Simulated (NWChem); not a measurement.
```csv
,SMILES,formula,geometry optimised at
A,C1CCCCC1=O,C6H10O,B3LYP/6-31G* (spherical d)
B,C=C(F)F,C2H2F2,B3LYP/6-31G* (spherical d)
C,[Cs][Br],CsBr,PBE0-D3(BJ)/def2-TZVP
D,[C]=[C],"C2, singlet",PBE0-D3(BJ)/def2-TZVP
```

Problem. Rank by vertical ionisation energy (ΔSCF), lowest first, as NWChem gives it at CAM-B3LYP/def2-SVP; def2 core potentials past Kr. Flexible species stand in one conformer each, which need not be the lowest.

Solution. C (8.06 eV), A (9.18 eV), B (10.49 eV), D (12.55 eV)
